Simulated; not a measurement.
Reactions of `[SiH3]C1=CN1`.

Computed with an electronic-structure code on PBE0-D4/def2-TZVP structures; ΔE is electronic, products minus reactants. CCSD(T)/CBS is the MP2 limit (def2-TZVPP, def2-QZVPP) plus CCSD(T) − MP2 in def2-TZVPP, frozen cores. Functionals use def2-TZVPP. Elements past krypton have def2 core potentials. For Sn outer-core shells are correlated without core-valence functions, which leaves a few kJ/mol of doubt a bond. Scalar relativity is left out up to krypton. One conformer a species, not always the lowest.

```tsv
reaction	r2SCAN-D4 (eV)	CCSD(T)/CBS(def2) (eV)
`[SiH3]C1=CN1` → `C#CN[SiH3]`	-1.83	-1.89
`[SiH3]C1=CN1` + `O/C([SiH3])=C/[SiH3]` → `[SiH3]C=C([SiH3])[SiH3]` + `OC1=CN1`	0.35	0.37
`[SiH3]C1=CN1` → `C1=NC[SiH2]1`	-1.90	-1.92
`[SiH3]C1=CN1` + `N[CH2][Zn][F]` → `[F][Zn][CH2][SiH3]` + `NC1=CN1`	-0.69	-0.51
`[SiH3]C1=CN1` + `C[O][Sn][NH2]` → `[NH2][Sn][O][SiH3]` + `CC1=CN1`	-1.66	-1.71
```

Largest T1 diagnostic: 0.017, for `C[O][Sn][NH2]`.

Wall times of runs on species here: PBE0-D4/def2-TZVP vibrational analysis (9 runs), 46 s to 4.6 min each. They ran on 2 to 4 threads of various AMD EPYC, Arm Neoverse and Intel Xeon processors (where recorded). Some shared hosts; development build.
